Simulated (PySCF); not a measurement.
HN$_{2}$ (SMILES N#[NH+]), charge +1, singlet, geometry from GFN2-xTB.

PySCF was given this input:
```python
from pyscf import gto, scf, mp

mol = gto.Mole()
mol.atom = '''
    N    -0.00000000   -0.00000000   -0.43539476
    N     0.00000000    0.00000000    0.64482984
    H    -0.00000000   -0.00000000   -1.46604558
'''
mol.basis = '6-311g**'
mol.charge = 1
mol.verbose = 4
mol.build()

mf = scf.RHF(mol)
mf.kernel()

pt = mp.MP2(mf, frozen=2)
pt.kernel()
print('E(MP2) = %.10f' % pt.e_tot)
```

Problem. What is the computed number of basis functions (PySCF with MP2/6-311G**)?

Solution. 42

Problem. What MP2 correlation energy does MP2/6-311G** give?

Solution. -0.3282 Eh

Problem. Predict the total energy from MP2/6-311G**.

Solution. -109.492111 Ha

Problem. Predict the SCF-reference Mulliken (on the basis functions themselves) charges in atom order from MP2/6-311G**.

Solution. N1 0.22, N2 0.37, H3 0.41
